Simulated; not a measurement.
**Molecular dynamics of ClH₆NO₂Si**

Input:

```yaml
crystal:
  periodic: [false, false, false]
  atoms:
    - { symbol: Si, position_ang: [0.052949, 0.082202, 0.156909] }
    - { symbol: "N", position_ang: [0.195456, 0.25269, 1.985479] }
    - { symbol: H, position_ang: [-0.694674, 0.382163, 2.455149] }
    - { symbol: H, position_ang: [0.70573, -0.504349, 2.428429] }
    - { symbol: O, position_ang: [1.503877, -0.317866, -0.46957] }
    - { symbol: H, position_ang: [1.512405, -1.123458, -0.982026] }
    - { symbol: O, position_ang: [-0.945931, 1.231823, -0.424817] }
    - { symbol: H, position_ang: [-1.691898, 0.902134, -0.921332] }
    - { symbol: H, position_ang: [-0.744216, -1.174735, 0.061572] }
    - { symbol: Cl, position_ang: [1.539426, 2.410112, 0.936227] }
    - { symbol: H, position_ang: [0.788775, 1.190483, 1.982979] }
basis:
  gaussian: { orbitals: def2-SVP }
hamiltonian:
  xc: { name: BHLYP }
md:
  timestep: 0.5
  n_steps: 200
  ensemble: nve
  temperature: 100.0
  initial_velocities: maxwell_boltzmann
  seed: 4686
```

Command:

```bash
$ dft run input.yaml --threads 4 --pin off --max-ram 5120MiB --backend cpu --events-out ev --progress --plain --runs-dir out
```

It starts at the highest image of a converged band, a first-order saddle point between two minima.

Output, in part (one step line in 4, the closing report, with atoms numbered from 0):

```
md step     0: t =     0.00 fs  T =   100.0 K  F+E_penalty+E_count = -26071.07912215 eV  E_kin = 0.116334 eV  conserved = -26070.96278815 eV  (26 SCF iters)
md step     4: t =     2.00 fs  T =    73.9 K  F+E_penalty+E_count = -26071.04787097 eV  E_kin = 0.085990 eV  conserved = -26070.96188063 eV  (25 SCF iters)
md step     8: t =     4.00 fs  T =    87.4 K  F+E_penalty+E_count = -26071.06435099 eV  E_kin = 0.101635 eV  conserved = -26070.96271640 eV  (25 SCF iters)
md step    12: t =     6.00 fs  T =    61.0 K  F+E_penalty+E_count = -26071.03299377 eV  E_kin = 0.070975 eV  conserved = -26070.96201851 eV  (25 SCF iters)
md step    16: t =     8.00 fs  T =    67.5 K  F+E_penalty+E_count = -26071.04091584 eV  E_kin = 0.078494 eV  conserved = -26070.96242137 eV  (25 SCF iters)
md step    20: t =    10.00 fs  T =    62.3 K  F+E_penalty+E_count = -26071.03479518 eV  E_kin = 0.072482 eV  conserved = -26070.96231268 eV  (28 SCF iters)
md step    24: t =    12.00 fs  T =    59.9 K  F+E_penalty+E_count = -26071.03188761 eV  E_kin = 0.069650 eV  conserved = -26070.96223795 eV  (25 SCF iters)
md step    28: t =    14.00 fs  T =    68.6 K  F+E_penalty+E_count = -26071.04223119 eV  E_kin = 0.079766 eV  conserved = -26070.96246513 eV  (25 SCF iters)
md step    32: t =    16.00 fs  T =    56.5 K  F+E_penalty+E_count = -26071.02780698 eV  E_kin = 0.065722 eV  conserved = -26070.96208492 eV  (24 SCF iters)
md step    36: t =    18.00 fs  T =    70.7 K  F+E_penalty+E_count = -26071.04477619 eV  E_kin = 0.082195 eV  conserved = -26070.96258134 eV  (25 SCF iters)
md step    40: t =    20.00 fs  T =    52.5 K  F+E_penalty+E_count = -26071.02312013 eV  E_kin = 0.061054 eV  conserved = -26070.96206656 eV  (25 SCF iters)
md step    44: t =    22.00 fs  T =    60.9 K  F+E_penalty+E_count = -26071.03336457 eV  E_kin = 0.070808 eV  conserved = -26070.96255651 eV  (25 SCF iters)
md step    48: t =    24.00 fs  T =    45.2 K  F+E_penalty+E_count = -26071.01482601 eV  E_kin = 0.052636 eV  conserved = -26070.96219032 eV  (24 SCF iters)
md step    52: t =    26.00 fs  T =    42.7 K  F+E_penalty+E_count = -26071.01187541 eV  E_kin = 0.049656 eV  conserved = -26070.96221948 eV  (25 SCF iters)
md step    56: t =    28.00 fs  T =    51.1 K  F+E_penalty+E_count = -26071.02190337 eV  E_kin = 0.059404 eV  conserved = -26070.96249920 eV  (25 SCF iters)
md step    60: t =    30.00 fs  T =    45.2 K  F+E_penalty+E_count = -26071.01468703 eV  E_kin = 0.052619 eV  conserved = -26070.96206756 eV  (25 SCF iters)
md step    64: t =    32.00 fs  T =    64.6 K  F+E_penalty+E_count = -26071.03770893 eV  E_kin = 0.075123 eV  conserved = -26070.96258581 eV  (26 SCF iters)
md step    68: t =    34.00 fs  T =    51.8 K  F+E_penalty+E_count = -26071.02224382 eV  E_kin = 0.060209 eV  conserved = -26070.96203477 eV  (25 SCF iters)
md step    72: t =    36.00 fs  T =    71.7 K  F+E_penalty+E_count = -26071.04594026 eV  E_kin = 0.083372 eV  conserved = -26070.96256835 eV  (25 SCF iters)
md step    76: t =    38.00 fs  T =    61.8 K  F+E_penalty+E_count = -26071.03398205 eV  E_kin = 0.071887 eV  conserved = -26070.96209477 eV  (25 SCF iters)
md step    80: t =    40.00 fs  T =    75.9 K  F+E_penalty+E_count = -26071.05081542 eV  E_kin = 0.088342 eV  conserved = -26070.96247337 eV  (25 SCF iters)
md step    84: t =    42.00 fs  T =    76.2 K  F+E_penalty+E_count = -26071.05085219 eV  E_kin = 0.088600 eV  conserved = -26070.96225208 eV  (25 SCF iters)
md step    88: t =    44.00 fs  T =    82.6 K  F+E_penalty+E_count = -26071.05823991 eV  E_kin = 0.096041 eV  conserved = -26070.96219895 eV  (25 SCF iters)
md step    92: t =    46.00 fs  T =   101.8 K  F+E_penalty+E_count = -26071.08102422 eV  E_kin = 0.118486 eV  conserved = -26070.96253838 eV  (25 SCF iters)
md step    96: t =    48.00 fs  T =   101.2 K  F+E_penalty+E_count = -26071.07971885 eV  E_kin = 0.117753 eV  conserved = -26070.96196599 eV  (25 SCF iters)
md step   100: t =    50.00 fs  T =   138.2 K  F+E_penalty+E_count = -26071.12350528 eV  E_kin = 0.160828 eV  conserved = -26070.96267769 eV  (25 SCF iters)
md step   104: t =    52.00 fs  T =   138.7 K  F+E_penalty+E_count = -26071.12329532 eV  E_kin = 0.161323 eV  conserved = -26070.96197206 eV  (25 SCF iters)
md step   108: t =    54.00 fs  T =   175.7 K  F+E_penalty+E_count = -26071.16699739 eV  E_kin = 0.204400 eV  conserved = -26070.96259738 eV  (25 SCF iters)
md step   112: t =    56.00 fs  T =   180.2 K  F+E_penalty+E_count = -26071.17168308 eV  E_kin = 0.209598 eV  conserved = -26070.96208522 eV  (28 SCF iters)
md step   116: t =    58.00 fs  T =   212.5 K  F+E_penalty+E_count = -26071.20973521 eV  E_kin = 0.247254 eV  conserved = -26070.96248095 eV  (25 SCF iters)
md step   120: t =    60.00 fs  T =   231.8 K  F+E_penalty+E_count = -26071.23189449 eV  E_kin = 0.269663 eV  conserved = -26070.96223153 eV  (25 SCF iters)
md step   124: t =    62.00 fs  T =   255.9 K  F+E_penalty+E_count = -26071.26002310 eV  E_kin = 0.297754 eV  conserved = -26070.96226929 eV  (25 SCF iters)
md step   128: t =    64.00 fs  T =   288.6 K  F+E_penalty+E_count = -26071.29816462 eV  E_kin = 0.335706 eV  conserved = -26070.96245880 eV  (25 SCF iters)
md step   132: t =    66.00 fs  T =   308.0 K  F+E_penalty+E_count = -26071.32037655 eV  E_kin = 0.358266 eV  conserved = -26070.96211097 eV  (25 SCF iters)
md step   136: t =    68.00 fs  T =   350.1 K  F+E_penalty+E_count = -26071.36982643 eV  E_kin = 0.407292 eV  conserved = -26070.96253462 eV  (25 SCF iters)
md step   140: t =    70.00 fs  T =   369.2 K  F+E_penalty+E_count = -26071.39170189 eV  E_kin = 0.429540 eV  conserved = -26070.96216155 eV  (25 SCF iters)
md step   144: t =    72.00 fs  T =   408.1 K  F+E_penalty+E_count = -26071.43716805 eV  E_kin = 0.474750 eV  conserved = -26070.96241825 eV  (25 SCF iters)
md step   148: t =    74.00 fs  T =   433.6 K  F+E_penalty+E_count = -26071.46680478 eV  E_kin = 0.504460 eV  conserved = -26070.96234471 eV  (25 SCF iters)
md step   152: t =    76.00 fs  T =   457.4 K  F+E_penalty+E_count = -26071.49443585 eV  E_kin = 0.532098 eV  conserved = -26070.96233816 eV  (25 SCF iters)
md step   156: t =    78.00 fs  T =   475.4 K  F+E_penalty+E_count = -26071.51560512 eV  E_kin = 0.553098 eV  conserved = -26070.96250728 eV  (25 SCF iters)
md step   160: t =    80.00 fs  T =   469.3 K  F+E_penalty+E_count = -26071.50814303 eV  E_kin = 0.545927 eV  conserved = -26070.96221626 eV  (25 SCF iters)
md step   164: t =    82.00 fs  T =   469.5 K  F+E_penalty+E_count = -26071.50890352 eV  E_kin = 0.546182 eV  conserved = -26070.96272167 eV  (26 SCF iters)
md step   168: t =    84.00 fs  T =   421.6 K  F+E_penalty+E_count = -26071.45249754 eV  E_kin = 0.490410 eV  conserved = -26070.96208722 eV  (25 SCF iters)
md step   172: t =    86.00 fs  T =   392.0 K  F+E_penalty+E_count = -26071.41886593 eV  E_kin = 0.456081 eV  conserved = -26070.96278519 eV  (25 SCF iters)
md step   176: t =    88.00 fs  T =   315.9 K  F+E_penalty+E_count = -26071.32960692 eV  E_kin = 0.367546 eV  conserved = -26070.96206103 eV  (25 SCF iters)
md step   180: t =    90.00 fs  T =   272.7 K  F+E_penalty+E_count = -26071.27974725 eV  E_kin = 0.317228 eV  conserved = -26070.96251895 eV  (25 SCF iters)
md step   184: t =    92.00 fs  T =   218.1 K  F+E_penalty+E_count = -26071.21585768 eV  E_kin = 0.253708 eV  conserved = -26070.96214986 eV  (25 SCF iters)
md step   188: t =    94.00 fs  T =   198.1 K  F+E_penalty+E_count = -26071.19277619 eV  E_kin = 0.230437 eV  conserved = -26070.96233892 eV  (25 SCF iters)
md step   192: t =    96.00 fs  T =   193.8 K  F+E_penalty+E_count = -26071.18778112 eV  E_kin = 0.225490 eV  conserved = -26070.96229119 eV  (25 SCF iters)
md step   196: t =    98.00 fs  T =   208.2 K  F+E_penalty+E_count = -26071.20432580 eV  E_kin = 0.242167 eV  conserved = -26070.96215892 eV  (25 SCF iters)
md step   200: t =   100.00 fs  T =   253.9 K  F+E_penalty+E_count = -26071.25798292 eV  E_kin = 0.295371 eV  conserved = -26070.96261172 eV  (28 SCF iters)
Total energy: -26071.25814305 eV, -958.1010650236 hartree
Atom 0 at     0.304082     0.469140     0.213194 Å, force    -1.291629    -2.168990    -0.528331 eV/Å
Atom 1 at     0.023053     0.176297     2.370285 Å, force     0.830103    -0.186117    -0.064403 eV/Å
Atom 2 at    -0.561467    -0.634283     2.516427 Å, force    -0.204762    -0.004541     0.094007 eV/Å
Atom 3 at     0.935725    -0.027573     2.800019 Å, force    -0.528167     0.240293    -0.277639 eV/Å
Atom 4 at     1.627967    -0.233398    -0.541920 Å, force    -0.307451    -0.291539    -0.065870 eV/Å
Atom 5 at     1.430148    -1.146053    -0.746997 Å, force     0.092235     0.095533    -0.148811 eV/Å
Atom 6 at    -0.964965     1.348558    -0.429170 Å, force     0.477072    -0.100335     0.025731 eV/Å
Atom 7 at    -1.591497     0.755195    -0.820242 Å, force    -0.435821    -0.146804    -0.167373 eV/Å
Atom 8 at    -0.448869    -0.856663     0.236103 Å, force    -0.040337     0.060309     0.098192 eV/Å
Atom 9 at     1.374664     2.060067     0.722606 Å, force     1.426993     2.475063     1.088215 eV/Å
Atom 10 at    -0.362330     0.979363     2.854238 Å, force    -0.018237     0.027128    -0.053718 eV/Å
Dipole moment:    -0.497601    -0.777197     0.905608 e Å
```

The run went to its last step. The conserved energy stayed within 0.083 meV per atom of its start (net change 0.016 meV per atom), so the integration is sound. The kinetic energy rose, since the run started high on the potential surface and went downhill. A run of 0.1 ps of so small a system gives no equilibrium averages. The orbitals stay closed-shell, which can raise the energy where a bond breaks towards radicals; this wasn't checked here.

Between its relaxed ends the band would form Si1–Cl10, N2–H11 and break Cl10–H11. These pairs go: Si1–Cl10 2.87 → 1.98 Å, N2–H11 1.11 → 1.01 Å, Cl10–H11 1.77 → 2.95 Å. In the last frame they stand as after the step (other bonds may differ from the relaxed reactants and products). It ends as one piece, ClH6NO2Si. Pairs count as bonded within 1.25 times the sum of covalent radii (0.12 Å more for H–H).

Last frame:

```xyz
11
Properties=species:S:1:pos:R:3
Si 0.304 0.469 0.213
N 0.023 0.176 2.370
H -0.561 -0.634 2.516
H 0.936 -0.028 2.800
O 1.628 -0.233 -0.542
H 1.430 -1.146 -0.747
O -0.965 1.349 -0.429
H -1.591 0.755 -0.820
H -0.449 -0.857 0.236
Cl 1.375 2.060 0.723
H -0.362 0.979 2.854
```

Time of the run: 4.8 min on 4 threads of Arm Neoverse V2 (shared host), peak memory 0.24 GiB.
